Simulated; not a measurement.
Results at the PBE0-D4/def2-TZVP geometry: HOMO energy (PBE0/def2-TZVPP) -7.67 eV; HOMO–LUMO gap (PBE/def2-TZVPP) 4.48 eV; HOMO–LUMO gap (PBE0/def2-TZVPP) 6.54 eV.

Each molecule was computed in one conformer, which needn't be the lowest.

Question: Which molecule gave them?
A. `[NH]=[W](=[NH])([NH2])[Cl]`
B. `C[N]=[W]([OH])(=[N]C)[O]C`
C. `[CH3][W]([NH2])(=[S])=[S]`
D. `[NH]=[W](=[NH])([NH2])[NH2]`

Answer: A. The others give `[NH]=[W](=[NH])([NH2])[NH2]`: -6.70, 4.37, 6.52; `[CH3][W]([NH2])(=[S])=[S]`: -7.10, 2.89, 4.70; `C[N]=[W]([OH])(=[N]C)[O]C`: -6.61, 4.34, 6.41.

Wall-clock times of runs on species here: PBE0-D4/def2-TZVP vibrational analysis (3 runs), 1.9 to 3.6 min each. They ran on 4 threads of various Arm Neoverse and Intel Xeon processors. Shared hosts; development build.
